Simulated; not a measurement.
Task: These are the eigenvalues of the occupied orbitals of an atom or ion with whole-number occupations (eV). Method: non-relativistic Kohn-Sham, LDA (Slater exchange, Perdew-Wang correlation), spin-unpolarised, spherical densities, point nucleus; computed with a radial shooting solver on a logarithmic mesh with Libxc functionals.

orbital  eigenvalue
1s        -123035.5
2s        -24688.93
2p        -24076.18
3s        -8906.358
3p        -8614.449
3d        -8079.706
4s        -4406.771
4p        -4271.497
4d        -4032.226

Which element is it, and in what charge state? The configuration may be excited.

Result: Z = 100, fermium, charge +62: Fm62+ in [Kr] 4d2. The list shows which subshells hold electrons but not how many an open one holds; the 1s level, -4521.5 hartree, gives Z - s = 95.1 by -(Z - s)^2/2, which with screening narrows Z to a few neighbours, and the depths of the outer levels then fix element, charge and occupations together.

The run behind this took 0.08 s on one thread (processor not recorded).
